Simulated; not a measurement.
Coupled-cluster diagnostics for ZnMe(iPr) (C₄H₁₀Zn).

Geometry of the singlet (PBE-D4/def2-SVP):

```xyz
15

C     2.377   -1.081    1.622
C    -0.637    0.660   -0.194
C    -1.939   -0.137   -0.026
C    -0.329    0.936   -1.672
Zn    0.878   -0.215    0.718
H     3.322   -0.520    1.464
H     2.534   -2.114    1.247
H     2.206   -1.145    2.717
H    -0.765    1.642    0.320
H    -2.211   -0.291    1.039
H    -1.875   -1.143   -0.495
H    -2.801    0.380   -0.510
H    -1.172    1.464   -2.176
H     0.575    1.566   -1.810
H    -0.163   -0.003   -2.245
```

Correlated methods freeze 13 core orbitals. Another isomer (singlet) lies 0.11 eV lower at PBE0-D4/def2-TZVP; other spin states weren't run for this one.

Estimate the CCSD(T) correlation energy, the shares of MP2 and (T), T1 and the reference's ⟨S²⟩ for: charge 0, singlet, own geometry in def2-SVP; and the rough time on 4 threads of AMD EPYC 7B13 on a shared host.


```tsv
state	basis	correlation (eV)	MP2 share (%)	(T) share (%)	T1	⟨S²⟩ (pure)	wall time
charge 0, singlet, own geometry	def2-SVP	-26.329	93.2	2.9	0.011	0.00 (0.00)	16 s
```
Customary marks for T1 are 0.02 (closed shells), 0.045 (open shells) and about 0.05 (3d metals). T1 stays under 0.02 throughout.
